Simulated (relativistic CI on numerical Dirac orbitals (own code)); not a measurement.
## Pa⁸⁺: computed level list

Computed by Dirac-Coulomb-Breit CI, separate exchange-only KLI orbitals for each configuration, model QED (radiative potential, 1s self-energy scaled to tabulated hydrogen-like ionisation energies), unscaled Slater integrals (own radial code, finite nucleus).

Configurations in the expansion (outside the closed core [Xe] 4f14 5d10): 6s²6p³, 6s²6p²5f, 6s6p⁴, 6s²6p²6d, 6p⁵, 6s²6p5f6d, 6s6p³6d, 6s²6p²6f, 6s²6p²7s, 6s6p³5f, 6s²6p5f7s, 6s6p²5f², 6s²6p²6g, 6s²6p5f², 6s²5f³, 6s²5f²6d, 6s6p5f²6d, 6s²5f²6f, 6s²5f²7s. Double excitations out of closed p, d and f shells are left out; levels of such configurations are missing from the list, as are those of other unlisted configurations, and high levels can miss mixing partners.

The lowest level is 6s²6p³ ²P°3/2, with 42 % of that term; Hund's rules for 6s²6p³ give ⁴S° with J = 3/2, of which the calculation keeps J, while another term leads.

| No. | Configuration | Term | J | E (cm⁻¹) | % | Next component (%) | jj configuration (%) |
| --- | --- | --- | --- | --- | --- | --- | --- |
| 1 | 6s²6p³ | ²P° | 3/2 | 0 | 42 | 32 ⁴S° | 6p3/2 (97) |
| 2 | 6s²6p³ | ⁴S° | 3/2 | 77031 | 51 | 45 ²D° | 6p1/2 6p3/2^2 (96) |
| 3 | 6s²6p³ | ²D° | 5/2 | 84450 | 77 | 8 6s²6p²5f ²D° | 6p1/2 6p3/2^2 (77) |
| 4 | 6p²(3P)5f | ⁴G° | 5/2 | 100217 | 34 | 27 ²F° | 6p1/2^2 5f5/2 (78) |
| 5 | 6s²6p³ | ²P° | 1/2 | 104698 | 96 | 1 6s²6p²5f ²P° | 6p1/2 6p3/2^2 (96) |
| 6 | 6p²(1S)5f | ²F° | 7/2 | 107441 | 28 | 20 ⁴D° | 6p1/2^2 5f7/2 (96) |
| 7 | 6p²(1D)5f | ²G° | 7/2 | 172182 | 50 | 46 ⁴G° | 6p1/2 6p3/2 5f5/2 (95) |
| 8 | 6p²(3P)5f | ⁴G° | 5/2 | 173955 | 43 | 33 ²D° | 6p1/2 6p3/2 5f5/2 (97) |
| 9 | 6s²6p³ | ²P° | 3/2 | 176384 | 24 | 21 6s²6p²5f ⁴F° | 6p1/2 6p3/2 5f5/2 (58) |
| 10 | 6p²(3P)5f | ⁴D° | 7/2 | 180712 | 51 | 25 ²G° | 6p1/2 6p3/2 5f7/2 (74) |
| 11 | 6p²(3P)5f | ⁴G° | 9/2 | 181002 | 70 | 15 ²H° | 6p1/2 6p3/2 5f7/2 (58) |
| 12 | 6p²(3P)5f | ⁴F° | 3/2 | 182087 | 51 | 17 6s²6p³ ²P° | 6p1/2 6p3/2 5f5/2 (69) |
| 13 | 6p²(1D)5f | ²G° | 9/2 | 184373 | 44 | 44 ⁴F° | 6p1/2 6p3/2 5f7/2 (70) |
| 14 | 6p²(3P)5f | ²D° | 5/2 | 185435 | 39 | 31 ⁴D° | 6p1/2 6p3/2 5f7/2 (94) |
| 15 | 6p²(1D)5f | ²F° | 5/2 | 189173 | 50 | 22 ⁴D° | 6p1/2 6p3/2 5f5/2 (94) |
| 16 | 6p²(1D)5f | ²F° | 7/2 | 191407 | 52 | 33 ⁴F° | 6p1/2 6p3/2 5f7/2 (82) |
| 17 | 6p²(1D)5f | ²H° | 11/2 | 192709 | 51 | 48 ⁴G° | 6p1/2 6p3/2 5f7/2 (96) |
| 18 | 6p²(3P)5f | ⁴D° | 1/2 | 196645 | 54 | 43 ²P° | 6p1/2 6p3/2 5f5/2 (92) |
| 19 | 6p²(3P)5f | ⁴D° | 3/2 | 197396 | 40 | 18 ²P° | 6p1/2 6p3/2 5f5/2 (53) |
| 20 | 6p²(3P)5f | ²F° | 7/2 | 197526 | 48 | 40 ²G° | 6p1/2 6p3/2 5f5/2 (59) |
| 21 | 6p²(3P)5f | ²G° | 9/2 | 198406 | 56 | 36 ²H° | 6p1/2 6p3/2 5f7/2 (68) |
| 22 | 6p²(3P)5f | ²F° | 5/2 | 205064 | 55 | 28 ²D° | 6p1/2 6p3/2 5f7/2 (96) |
| 23 | 6p²(3P)5f | ²D° | 3/2 | 205536 | 60 | 25 ²P° | 6p1/2 6p3/2 5f7/2 (75) |
| 24 | 6p²(3P)6d | ⁴F | 3/2 | 220271 | 36 | 31 ²D | 6p1/2^2 6d3/2 (90) |
| 25 | 6s6p⁴(3P) | ⁴P | 5/2 | 225666 | 54 | 13 ²D | 6s 6p3/2^2 (66) |
| 26 | 6p²(3P)6d | ⁴F | 5/2 | 251729 | 23 | 21 ⁴D | 6p1/2^2 6d5/2 (65) |
| 27 | 6s6p⁴(1S) | ²S | 1/2 | 262041 | 41 | 41 ⁴P | 6s 6p3/2^2 (77) |
| 28 | 6s6p⁴(3P) | ⁴P | 3/2 | 265504 | 28 | 26 ²D | 6s 6p3/2^2 (62) |
| 29 | 6p5f²(3H) | ⁴I° | 9/2 | 268642 | 57 | 28 ²H° | 6p1/2 5f5/2^2 (89) |
| 30 | 6p²(1D)5f | ²F° | 5/2 | 269634 | 34 | 19 ⁴F° | 6p3/2^2 5f5/2 (89) |
| 31 | 6p²(3P)5f | ⁴F° | 7/2 | 270243 | 28 | 22 ²F° | 6p3/2^2 5f5/2 (62) |
| 32 | 6p²(1D)5f | ²D° | 3/2 | 271271 | 43 | 19 ⁴D° | 6p3/2^2 5f5/2 (73) |
| 33 | 6p²(3P)5f | ⁴F° | 9/2 | 273070 | 43 | 34 ²G° | 6p3/2^2 5f7/2 (86) |
| 34 | 6p²(3P)5f | ⁴G° | 11/2 | 275602 | 44 | 36 ²H° | 6p3/2^2 5f7/2 (78) |
| 35 | 6p²(1D)5f | ²P° | 1/2 | 279720 | 49 | 43 ⁴D° | 6p3/2^2 5f5/2 (88) |
| 36 | 6p5f²(3H) | ⁴I° | 11/2 | 279749 | 49 | 22 ⁴H° | 6p1/2 5f5/2 5f7/2 (87) |
| 37 | 6p²(3P)5f | ²G° | 9/2 | 279772 | 34 | 26 ²H° | 6p3/2^2 5f5/2 (71) |
| 38 | 6p5f²(3F) | ⁴G° | 5/2 | 279920 | 63 | 14 ²F° | 6p1/2 5f5/2^2 (59) |
| 39 | 6p5f²(3H) | ²G° | 7/2 | 281406 | 30 | 26 ⁴G° | 6p1/2 5f5/2 5f7/2 (79) |
| 40 | 6s²6p5f² | ²G° | 9/2 | 281718 | 28 | 15 ²H° | 6p1/2 5f5/2 5f7/2 (70) |
| 41 | 6p5f²(3F) | ⁴G° | 7/2 | 283842 | 29 | 18 6s²6p²5f ²F° | 6p1/2 5f5/2 5f7/2 (35) |
| 42 | 6p5f²(3F) | ²D° | 5/2 | 284030 | 22 | 18 6s²6p²5f ²D° | 6p1/2 5f5/2 5f7/2 (44) |
| 43 | 6p²(1D)5f | ²P° | 3/2 | 284386 | 38 | 30 ²D° | 6p3/2^2 5f7/2 (78) |
| 44 | 6p5f²(3F) | ⁴F° | 3/2 | 288296 | 35 | 33 ²D° | 6p1/2 5f5/2 5f7/2 (46) |
| 45 | 6p5f²(3H) | ²I° | 13/2 | 288785 | 33 | 30 ⁴I° | 6p1/2 5f7/2^2 (55) |
| 46 | 6p5f²(3H) | ⁴G° | 11/2 | 289270 | 50 | 26 ²H° | 6p1/2 5f7/2^2 (82) |
| 47 | 6p²(1D)5f | ²D° | 5/2 | 289362 | 29 | 15 6s²6p5f² ²F° | 6p1/2 5f5/2 5f7/2 (41) |
| 48 | 6p5f²(3F) | ⁴D° | 7/2 | 291571 | 25 | 17 6s²6p²5f ²F° | 6p1/2 5f7/2^2 (38) |
| 49 | 6p5f²(3H) | ⁴G° | 9/2 | 291993 | 35 | 18 ⁴H° | 6p1/2 5f5/2 5f7/2 (83) |
| 50 | 6s²6p5f² | ²F° | 7/2 | 295915 | 22 | 21 ⁴D° | 6p1/2 5f7/2^2 (53) |
| 51 | 6p5f²(1G) | ²F° | 7/2 | 297103 | 34 | 20 ²G° | 6p1/2 5f5/2 5f7/2 (65) |
| 52 | 6p5f²(3P) | ⁴P° | 1/2 | 297586 | 44 | 34 ²S° | 6p1/2 5f5/2 5f7/2 (97) |
| 53 | 6p5f²(1G) | ²H° | 9/2 | 297868 | 42 | 26 ²G° | 6p1/2 5f7/2^2 (90) |
| 54 | 6p²(1D)6d | ²F | 5/2 | 298239 | 42 | 37 ⁴F | 6p1/2 6p3/2 6d3/2 (81) |
| 55 | 6p5f²(3P) | ⁴D° | 3/2 | 298780 | 40 | 21 ²D° | 6p1/2 5f5/2 5f7/2 (54) |
| 56 | 6p²(3P)6d | ⁴D | 3/2 | 300217 | 28 | 26 ⁴F | 6p1/2 6p3/2 6d3/2 (82) |
| 57 | 6p²(3P)6d | ⁴D | 1/2 | 300476 | 67 | 15 ²P | 6p1/2 6p3/2 6d3/2 (86) |
| 58 | 6p5f²(3P) | ⁴D° | 1/2 | 301358 | 64 | 13 ²P° | 6p1/2 5f5/2^2 (66) |
| 59 | 6p²(1S)5f | ²F° | 5/2 | 302561 | 31 | 22 6s²6p5f² ²F° | 6p1/2 5f5/2 5f7/2 (46) |
| 60 | 6p5f²(1I) | ²K° | 13/2 | 303352 | 56 | 34 ²I° | 6p1/2 5f5/2 5f7/2 (56) |
| 61 | 6p²(1S)5f | ²F° | 5/2 | 304877 | 54 | 11 6s²6p5f² ²F° | 6p3/2^2 5f5/2 (44) |
| 62 | 6p²(3P)6d | ⁴F | 7/2 | 305345 | 36 | 20 ²G | 6p1/2 6p3/2 6d3/2 (51) |
| 63 | 6p²(1S)5f | ²F° | 7/2 | 305665 | 69 | 14 ⁴F° | 6p3/2^2 5f7/2 (84) |
| 64 | 6s6p⁴(3P) | ⁴P | 3/2 | 305704 | 37 | 22 6s²6p²6d ²P | 6s 6p1/2 6p3/2^3 (47) |
| 65 | 6p5f²(1I) | ²I° | 11/2 | 307078 | 52 | 40 ²H° | 6p1/2 5f5/2 5f7/2 (80) |
| 66 | 6p5f²(1D) | ²P° | 3/2 | 307481 | 33 | 24 ²D° | 6p1/2 5f7/2^2 (89) |
| 67 | 6p5f²(1D) | ²F° | 5/2 | 308820 | 30 | 28 ⁴D° | 6p1/2 5f7/2^2 (85) |
| 68 | 6p5f²(3P) | ⁴S° | 3/2 | 310651 | 30 | 23 ⁴D° | 6p1/2 5f5/2 5f7/2 (79) |
| 69 | 6p²(3P)6d | ⁴D | 7/2 | 313401 | 48 | 31 ²F | 6p1/2 6p3/2 6d5/2 (82) |
| 70 | 6p²(1D)6d | ²D | 5/2 | 314818 | 23 | 21 6s6p⁴ ²D | 6p1/2 6p3/2 6d5/2 (39) |

Energies count from the lowest computed level; ° marks odd parity. Percentages are summed over parent terms; the parents shown are those of the largest component, closed shells are left out there. Filled j subshells are mostly left out of the jj labels.

The mean weight of the leading LS term, summed over parents, in these 70 levels is 43 %, and that of the leading jj configuration (from the same eigenvectors) 73 %, so jj coupling describes them better and the LS labels are nominal.

At this charge configurations can still be misplaced by up to about 7 % of their energy. Levels and lines within the n = 5 or 6 shells can be off by up to 10 % or somewhat more, and those that change n by about 2 %, since core polarisation is missing. Levels that differ in their count of f electrons can be misplaced by several ten thousand cm⁻¹, since the correlation energy of f electrons is missing or only estimated; rates across such gaps can be off by orders of magnitude.

LS names give the leading component of a level, which can be under half, so a name can repeat, a term be missing and a line seem to break the LS rules.

Time and hardware: the run behind this needed 3.7 s of wall time on one thread of Intel Xeon Platinum 8375C (Ice Lake). The host was shared with other jobs, which can slow a run.
